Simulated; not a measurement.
Reactions of C$_{5}$H$_{6}$, SMILES `C#CC1CC1`.

Isolated molecules relaxed with PBE0-D4/def2-TZVP; ΔE leaves out vibrations. CCSD(T)/CBS adds triple-zeta CCSD(T) − MP2 to the extrapolated MP2 energy (def2 sets, frozen cores). This one scheme is used for every species, atoms too. Functionals use def2-TZVPP. No spin–orbit coupling; open shells (•) take unrestricted orbitals. Spin–orbit coupling would lower the free atoms: a little for C. def2 core potentials past Kr. Bonds to Sn are less sure, by a few kJ/mol each and by 10 to 20 or more in all where they break to atoms, as the def2 sets lack core-valence functions. Each species was taken in one conformer, which may not be the lowest.

| reaction | B2PLYP (eV) | PBE0-D4 (eV) | PBE-D4 (eV) | CCSD(T)/CBS(def2) (eV) |
| --- | --- | --- | --- | --- |
| `C#CC1CC1` + NH₃ → `NC1CC1` + `C#C` | 0.58 | 0.61 | 0.62 | 0.56 |
| `C#CC1CC1` → `CC1=CC=C1` | 1.11 | 1.03 | 0.95 | 0.94 |
| `C#CC1CC1` + `SS` → `C#CSS` + `C1CC1` | 0.20 | 0.20 | 0.14 | 0.25 |
| `C#CC1CC1` + `C#CC#CC` → `CC#CC#CC1CC1` + `C#C` | -0.03 | -0.03 | -0.03 | -0.03 |
| `C#CC1CC1` → 5 C• + 6 H• | 49.15 | 50.15 | 51.06 | 49.37 |
| `C#CC1CC1` + `C[CH2][SnH3]` → `C#C[CH](C)[SnH3]` + `C1CC1` | 0.03 | 0.01 | 0.02 | 0.00 |

Largest T1 diagnostic: 0.014, for `C#CSS`.

Wall times of runs on species here: PBE0-D4/def2-TZVP vibrational analysis (11 runs), 6 s to 3.8 min each. They ran on 2 to 4 threads of various AMD EPYC, Arm Neoverse and Intel Xeon processors (where recorded), plus one NVIDIA H100 GPU for one of the runs. Some shared hosts and GPUs; development build.
